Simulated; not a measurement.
A set of 12 reactions (ligand exchange), with CCSD(T)/CBS values in kJ/mol:

| reaction | ΔE |
| --- | --- |
| `CBC(C)=O` + `BS` → `BSBC` + `CC=O` | -70.7 |
| `O=CB(F)F` + `C=N` → `C=NB(F)F` + `C=O` | -77.9 |
| `[F][In]([F])[O][SiH3]` + `CO[SiH](O)O` → `CO[SiH](O)O[SiH3]` + `[OH][In]([F])[F]` | -6.2 |
| `O[B](F)[AlH][F]` + CH₃SH → `C[S][AlH][F]` + `OBF` | -144.8 |
| `C=[CH][AlH][SiH2]Cl` + `N[SiH3]` → `[SiH3][NH][AlH][SiH2]Cl` + `C=C` | -102.0 |
| `[SiH3]C1CCC1` + `[OH][SnH3]` → `[SiH3][O][SnH3]` + `C1CCC1` | -112.7 |
| `[AlH2][CH2][CH2][GeH3]` + `C[SiH2]N` → `C[SiH2][NH][AlH2]` + `C[CH2][GeH3]` | -126.6 |
| `[SiH3]C=S` + `NB(N)O` → `NB(N)O[SiH3]` + `C=S` | -97.9 |
| `FB[SiH2]S` + `[OH][GeH3]` → `FB[O][GeH3]` + `[SiH3]S` | -186.0 |
| `C[SiH](N)S` + `O[SiH3]` → `C[SiH](N)O[SiH3]` + H₂S | -64.2 |
| `Br[Si]Br` + `[SiH3]N[SiH3]` → `[SiH3]N([SiH3])[Si]Br` + HBr | 9.7 |
| `[SiH3][Al]([Cl])[Cl]` + `OB(O[SiH3])O[SiH3]` → `[SiH3]OB(O[SiH3])O[SiH3]` + `[Cl][AlH][Cl]` | -91.2 |

Program: an electronic-structure code. Geometries: PBE0-D4/def2-TZVP. ΔE: electronic, gas phase. CCSD(T)/CBS adds triple-zeta CCSD(T) − MP2 to the extrapolated MP2 energy (def2 sets, frozen cores). This one scheme is used for every species. Functionals use def2-TZVPP. B3LYP here is the variant with VWN-RPA as its local correlation; programs differ in this. Elements past krypton have def2 core potentials. For Br, Ge, In, Sn outer-core shells are correlated without core-valence functions, which leaves a few kJ/mol of doubt a bond. Scalar relativity is left out up to krypton. One conformer a species, not always the lowest.

**Question.** Give the mean, mean absolute and largest difference (level minus CCSD(T)/CBS, kJ/mol) for: PBE-D4, r2SCAN-D4, B2PLYP, PBE, r2SCAN, PBE0, B3LYP, SCS-MP2/def2-TZVPP, CCSD(T)/def2-TZVPP, HF/def2-QZVPP, SCS-MP2/def2-QZVPP, HF/CBS(def2), MP2/CBS(def2), CCSD/CBS(def2). (An estimate is asked.)

**Answer.** The program gave:
```csv
level,mean,mean absolute,largest
PBE-D4,10.2,11.8,28.3
r2SCAN-D4,1.4,3.6,-8.1
B2PLYP,-1.0,3.7,10.3
PBE,11.6,12.7,29.1
r2SCAN,1.9,3.8,9.8
PBE0,7.3,8.3,21.2
B3LYP,1.9,5.2,21.3
SCS-MP2/def2-TZVPP,-4.5,4.6,-13.0
CCSD(T)/def2-TZVPP,-1.1,1.9,-5.0
HF/def2-QZVPP,-9.8,14.0,-30.3
SCS-MP2/def2-QZVPP,-4.2,4.3,-13.1
HF/CBS(def2),-9.9,14.1,-30.6
MP2/CBS(def2),-2.7,3.4,-10.3
CCSD/CBS(def2),-1.1,1.7,-4.1
```

The largest T1 diagnostic in the set is 0.018, for `[OH][In]([F])[F]` (customary mark 0.02).

CCSD(T)/CBS is a level of theory with its own doubt, and the functionals carry their triple-zeta basis error, so these figures describe this set and don't rank the functionals.

Wall-clock times of runs on species here (2 to 16 atoms): PBE-D4/def2-TZVPP single point (48 runs), 0.2 to 5.5 s each on 2 to 4 threads, plus one NVIDIA H100 GPU for 5 of the runs; r2SCAN-D4/def2-TZVPP single point (48 runs), 0.45 to 12 s each on 2 to 4 threads, plus one NVIDIA H100 GPU for 5 of the runs; CCSD(T)/def2-QZVPP single point (17 runs), 6.5 s to 2.4 min each on 2 to 4 threads, plus one NVIDIA H100 GPU for 5 of the runs; PBE0-D4/def2-TZVP vibrational analysis (40 runs), 2.9 s to 5.5 min each on 2 to 4 threads, plus one NVIDIA H100 GPU for 2 of the runs. They ran on various AMD EPYC, Arm Neoverse and Intel Xeon processors (where recorded). Some hosts and some GPUs were shared, so the times are rough. The program was a development build.
